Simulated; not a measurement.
Ti9+, 13 electrons, occupied as [Ne] 3s2 3p1 (the NIST ground configuration). Calculated with a radial shooting solver on a logarithmic mesh with Libxc functionals: non-relativistic Kohn-Sham, exchange-only LDA, spin-polarised, spherical densities, point nucleus; open shells are filled with parallel spins first.

Unscreened Slater integrals over Kohn-Sham orbitals (cm^-1). They are taken over the spin-up orbitals. Empty in this configuration: 3d.

| integral | value |
|---|---|
| F0(3p,3p) | 220980 |
| F2(3p,3p) | 112550 |
| F0(3p,3s) | 221490 |
| G1(3p,3s) | 147280 |
| F0(3p,2p) | 295270 |
| F2(3p,2p) | 66592 |
| G0(3p,2p) | 27271 |
| G2(3p,2p) | 28761 |
| F0(3p,2s) | 288400 |
| G1(3p,2s) | 21095 |
| F0(3p,3d) | 223630 |
| F2(3p,3d) | 111120 |
| G1(3p,3d) | 129700 |
| G3(3p,3d) | 83614 |
| F0(3s,3s) | 222300 |
| F0(3s,2p) | 292540 |
| G1(3s,2p) | 27645 |
| F0(3s,2s) | 287540 |
| G0(3s,2s) | 21956 |
| F0(3s,3d) | 224470 |
| G2(3s,3d) | 100980 |
| F0(2p,2p) | 695650 |
| F2(2p,2p) | 326910 |
| F0(2p,2s) | 643070 |
| G1(2p,2s) | 373050 |
| F0(2p,3d) | 297200 |
| F2(2p,3d) | 72156 |
| G1(2p,3d) | 58952 |
| G3(2p,3d) | 33634 |
| F0(2s,2s) | 608870 |
| F0(2s,3d) | 295310 |
| G2(2s,3d) | 53717 |
| F0(3d,3d) | 229420 |
| F2(3d,3d) | 116880 |
| F4(3d,3d) | 75216 |

Derived for the open shells (J is the average intra-shell exchange parameter used in DFT+U). 3p: J = F2/5 = 22510 cm^-1.

Timing: the calculation behind this took 0.12 s of wall time on one thread (processor not recorded).
